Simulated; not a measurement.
Program: an electronic-structure code.

Input file:

```yaml
crystal:
  periodic: [false, false, false]
  atoms:
    - { symbol: B, position_ang: [0.05227, -0.324428, -0.100133] }
    - { symbol: F, position_ang: [0.115202, -0.484718, 1.221993] }
    - { symbol: Cl, position_ang: [1.491666, -0.639126, -1.046414] }
    - { symbol: H, position_ang: [-0.993328, -0.019965, -0.62249] }
    - { symbol: Cl, position_ang: [0.347756, 2.765613, 1.115661] }
    - { symbol: H, position_ang: [0.20227, -0.224428, -0.100133] }
basis:
  gaussian: { orbitals: def2-SVP }
hamiltonian:
  xc: pbe
neb:
  order_check: false
  images: 9
  f_tol: 0.05
  max_iterations: 8
  final_atoms:
    - { symbol: B, position_ang: [0.12977362, 0.51427082, -0.34192367] }
    - { symbol: F, position_ang: [0.0920195, -0.16894952, 1.97816094] }
    - { symbol: Cl, position_ang: [1.50382418, -0.37468037, -0.95111906] }
    - { symbol: H, position_ang: [-0.99531552, 0.10996739, -0.48957475] }
    - { symbol: Cl, position_ang: [0.36644842, 2.19122784, 0.22630612] }
    - { symbol: H, position_ang: [0.1842498, 0.76616283, 2.05475042] }
  initial_path: idpp
```

Command:

```bash
$ dft run input.yaml --threads 1 --pin off --max-ram 2048MiB --backend cpu --events-out ev --progress --plain --runs-dir out
```

Problem. Is this a sound run?

Solution. The last atom was typed 0.18 Å from the first. The program accepted the input, but its numbers aren't properties of this system. The calculation hadn't finished when its time ran out.

```
WARN: NEB end point (image 0): max|allowed force component| = 1.385e3 eV/Å (the criterion of neb.relax_end_points is 1.000e-2). That is over neb.f_tol: it is no minimum, so the barrier can be far off. Relax it first
NEB end point (image 10): max|allowed force component| = 1.131e-2 eV/Å (the criterion of neb.relax_end_points is 1.000e-2)
NEB iter   1: max|band force component| = 1.454e2 eV/Å  barrier→ = 0.0000 eV  barrier← = 203.3394 eV  Δτ_max = 0.2000 Å  (837 SCF iters)
NEB iter   2: max|band force component| = 3.144e1 eV/Å  barrier→ = 0.0000 eV  barrier← = 203.3394 eV  Δτ_max = 0.2000 Å  (366 SCF iters)
NEB iter   3: max|band force component| = 1.899e1 eV/Å  barrier→ = 0.0000 eV  barrier← = 203.3394 eV  Δτ_max = 0.2000 Å  (327 SCF iters)
NEB iter   4: max|band force component| = 9.295e0 eV/Å  barrier→ = 0.0000 eV  barrier← = 203.3394 eV  Δτ_max = 0.1963 Å  (325 SCF iters)
NEB iter   5: max|band force component| = 8.148e0 eV/Å  barrier→ = 0.0000 eV  barrier← = 203.3394 eV  Δτ_max = 0.1983 Å  (329 SCF iters)
Error: SIGTERM received: run cancelled behind 647 evaluations of the mean field
```

Timing: the PBE/def2-SVP path search behind this (6 atoms in its input) was stopped at its time limit after 90 s of wall time on one thread of Arm Neoverse V2, with a peak memory of 0.1 GiB. The host was shared, and the program was a development build.
